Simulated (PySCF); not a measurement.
Au$_{2}$, charge +2, singlet, at a GFN2-xTB geometry of the parent state (such geometries of metal compounds can be far from the true shape) (a state made from the parent by changing its charge) (core potentials on Au).

Here is a job for PySCF.
```python
from pyscf import gto, scf, dft

mol = gto.M(
    atom='''
Au   -0.00000000   -0.00000000   -1.24843889
Au    0.00000000    0.00000000    1.24843889
''',
    basis='def2-svp',
    ecp={'Au': 'def2-svp'},
    charge=2,
    verbose=4,
)

mf = dft.RKS(mol)
mf.xc = 'r2scan'
mf.kernel()
mf.analyze()
```

Give the nuclear repulsion energy at the level R2SCAN/def2-SVP in PySCF.

76.5087 Eh

Estimate the number of basis functions that R2SCAN/def2-SVP returns for this input.

64

What is the computed total energy (R2SCAN/def2-SVP)?

-270.6458 Eh

Estimate the HOMO-LUMO gap that R2SCAN/def2-SVP returns for this input.

0.82 eV

What HOMO energy does R2SCAN/def2-SVP give?

-20.16 eV
